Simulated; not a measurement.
All-electron atom: No18+ in [Hg] 5f4. Calculated with a radial shooting solver on a logarithmic mesh with Libxc functionals: scalar-relativistic Kohn-Sham, PBE, spin-polarised, spherical densities, finite nucleus; open shells are filled with parallel spins first (spin-orbit coupling, left out, can overturn this in heavy ions); Fermi nuclear charge, rms radius 5.9 fm (estimated from 0.836 A^(1/3) + 0.57 fm).

Unscreened Slater integrals over Kohn-Sham orbitals (hartree). They are taken over the spin-up orbitals. Empty in this configuration: 6p.

integral      value
F0(5f,5f)    1.1502
F2(5f,5f)   0.60022
F4(5f,5f)   0.40629
F6(5f,5f)   0.30445
F0(5f,6s)   0.97752
G3(5f,6s)   0.24503
F0(5f,5d)    1.2261
F2(5f,5d)   0.63395
F4(5f,5d)   0.42841
G1(5f,5d)   0.78620
G3(5f,5d)   0.49937
G5(5f,5d)   0.36225
F0(5f,5p)    1.2780
F2(5f,5p)   0.63841
G2(5f,5p)   0.57822
G4(5f,5p)   0.39981
F0(5f,6p)   0.89621
F2(5f,6p)   0.39096
G2(5f,6p)   0.17556
G4(5f,6p)   0.14791
F0(6s,6s)   0.88595
F0(6s,5d)    1.0167
G2(6s,5d)   0.18067
F0(6s,5p)    1.0418
G1(6s,5p)   0.11124
F0(6s,6p)   0.82865
G1(6s,6p)   0.52290
F0(5d,5d)    1.3237
F2(5d,5d)   0.70404
F4(5d,5d)   0.48471
F0(5d,5p)    1.3922
F2(5d,5p)   0.73499
G1(5d,5p)   0.92340
G3(5d,5p)   0.58674
F0(5d,6p)   0.92602
F2(5d,6p)   0.35936
G1(5d,6p)   0.10232
G3(5d,6p)   0.10433
F0(5p,5p)    1.4767
F2(5p,5p)   0.79592
F0(5p,6p)   0.94594
F2(5p,6p)   0.33206
G0(5p,6p)  0.061834
G2(5p,6p)  0.086326
F0(6p,6p)   0.78520
F2(6p,6p)   0.43077

Derived for the open shells (J is the average intra-shell exchange parameter used in DFT+U). 5f: F4/F2 = 0.677, F6/F2 = 0.507, J = (286 F2 + 195 F4 + 250 F6)/6435 = 0.05082 hartree.

Cost: the calculation behind this took 0.34 s of wall time on one thread (processor not recorded).
